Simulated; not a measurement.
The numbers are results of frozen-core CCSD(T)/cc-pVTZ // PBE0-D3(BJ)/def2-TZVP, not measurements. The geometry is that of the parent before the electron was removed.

Input:
```yaml
crystal:
  periodic: [false, false, false]
  atoms:
    - { symbol: C, position_ang: [-1.246741, -0.070653, -0.214606] }
    - { symbol: C, position_ang: [-0.114605, 0.106532, 0.472015] }
    - { symbol: C, position_ang: [1.180026, -0.014607, -0.151815] }
    - { symbol: S, position_ang: [2.599355, 0.182087, 0.598757] }
    - { symbol: H, position_ang: [-1.227758, -0.313423, -1.272209] }
    - { symbol: H, position_ang: [-2.218694, 0.020536, 0.254875] }
    - { symbol: H, position_ang: [-0.128272, 0.349268, 1.529956] }
    - { symbol: H, position_ang: [1.156687, -0.259739, -1.216974] }
basis:
  gaussian: { orbitals: cc-pVTZ }
correlation:
  method: ccsd_t
total_charge: 1
magnetization:
  spin_polarized: true
  initial_magnetization: 1
```

Output:

```
WARN dft: RAYON_NUM_THREADS=2 ignored (pool sized by the plan → 2); use --threads N
Functional definition: HF
1028 factors; integrals over basis functions are off by at most 1.6e-3 eV
mean field evaluation 1: about -13959.3777 eV, gradient 3.0e1 eV
mean field evaluation 2: about -13959.3866 eV, gradient 3.0e1 eV
mean field evaluation 4: about -13964.7729 eV, gradient 3.5e0 eV
mean field evaluation 8: about -13964.9817 eV, gradient 2.4e-1 eV
mean field evaluation 16: about -13965.0219 eV, gradient 3.1e-1 eV
mean field evaluation 32: about -13964.9860 eV, gradient 2.2e-1 eV
mean field evaluation 64: about -13964.3796 eV, gradient 6.8e0 eV
mean field evaluation 96: about -13964.0549 eV, gradient 5.8e-1 eV
mean field evaluation 128: about -13959.0405 eV, gradient 5.0e0 eV
mean field evaluation 160: about -13962.7818 eV, gradient 8.6e-4 eV
mean field evaluation 192: about -13961.3695 eV, gradient 6.6e-4 eV
mean field evaluation 224: about -13959.4274 eV, gradient 1.7e1 eV
mean field evaluation 256: about -13962.3788 eV, gradient 4.1e0 eV
mean field evaluation 288: about -13959.2204 eV, gradient 2.9e0 eV
mean field -13965.02457026 eV, -513.2051871233 hartree, gradient 1.2e-6 eV, S^2 1.006537; 9 other end points of the search recorded, 0 dependent functions left out
determinant -13965.02457026 eV, -513.2051871233 hartree, with singles and doubles -13982.55298756 eV, -513.8493445779 hartree
determinant -13964.06284342 eV, -513.1698443138 hartree, with singles and doubles -13981.37350499 eV, -513.8059993930 hartree
determinant -13962.78181912 eV, -513.1227675392 hartree, with singles and doubles -13979.62477532 eV, -513.7417347629 hartree
8 core orbitals not correlated
reference -13965.02457026 eV, -513.2051871233 hartree; 11, 10 occupied and 161, 162 virtual orbitals, 1028 factors
second order -16.03177382 eV of doubles, -0.00000000 eV of singles
cycle   1  -17.30270037 eV  change    -1.2e0 eV  update   2.5e-2
cycle   2  -17.34459144 eV  change   -4.2e-2 eV  update   7.0e-3
cycle   3  -17.34159686 eV  change    3.0e-3 eV  update   4.0e-3
cycle   4  -17.34680313 eV  change   -5.2e-3 eV  update   2.7e-3
cycle   5  -17.35153935 eV  change   -4.7e-3 eV  update   1.6e-3
cycle   6  -17.35328420 eV  change   -1.7e-3 eV  update   5.8e-4
cycle   7  -17.35401033 eV  change   -7.3e-4 eV  update   1.7e-4
cycle   8  -17.35413712 eV  change   -1.3e-4 eV  update   5.9e-5
cycle   9  -17.35414417 eV  change   -7.0e-6 eV  update   2.6e-5
cycle  10  -17.35414025 eV  change    3.9e-6 eV  update   1.2e-5
perturbative correction -0.88432865 eV, -0.0324984786 hartree
Total energy: -13983.26303916 eV, -513.8754384931 hartree
```

Cost: very roughly 2.4 core-minutes.
